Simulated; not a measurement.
Reaction (redistribution): `C[O][Zr]([NH2])([F])[I]` + `CS[SiH](Cl)Cl` → `[NH2][Zr]([F])([Cl])[I]` + `CO[SiH](Cl)SC`

Gas-phase electronic energies from the program, PBE0-D4/def2-TZVP geometries. CCSD(T)/CBS adds triple-zeta CCSD(T) − MP2 to the extrapolated MP2 energy (def2 sets, frozen cores). DFT in def2-TZVPP. B3LYP here is the variant with VWN-RPA as its local correlation; programs differ in this. def2 core potentials past Kr. For I, Zr outer-core shells are correlated without core-valence functions, which leaves a few kJ/mol of doubt a bond. One conformer a species, not always the lowest.

| level | ΔE (kJ/mol) |
| --- | --- |
| PBE-D4 | -12.5 |
| PBE0-D4 | -17.3 |
| B3LYP-D4 | -19.6 |
| B2PLYP | -19.4 |
| PBE | -12.3 |
| B3LYP | -19.4 |
| MP2/def2-TZVPP | -17.8 |
| MP2/def2-QZVPP | -18.0 |

(1) What does CCSD(T)/CBS give? (Best estimate.)

Largest T1 diagnostic among the species: 0.015.

Answers

(1) The program gave: -19.8 kJ/mol. The listed levels differ from it by 7.3, 2.5, 0.2, 0.4, 7.5, 0.4, 2.0, 1.8 kJ/mol.

In def2-TZVPP, CCSD(T) changes the Hartree–Fock value by +11.2 kJ/mol (the triples alone add +0.9 kJ/mol) and MP2 changes it by +13.6 kJ/mol. From PBE to PBE0 (25 % exact exchange), in def2-TZVPP and without D4, ΔE moves by −4.9 kJ/mol.

CCSD(T)/CBS has its own doubt, a few kJ/mol and more with outer-core shells, so smaller differences from it don't rank the levels.

Wall times of runs on species here (7 to 13 atoms): PBE-D4/def2-TZVPP single point (4 runs), 2.1 to 10 s each on 2 to 4 threads, plus one NVIDIA H100 GPU for one of the runs; PBE0-D4/def2-TZVP vibrational analysis (3 runs), 2.3 to 8.4 min each on 2 to 4 threads, plus one NVIDIA H100 GPU for one of the runs. They ran on AMD EPYC 7R13 or Arm Neoverse V1 (where recorded). Some hosts and some GPUs were shared, and the program was a development build.
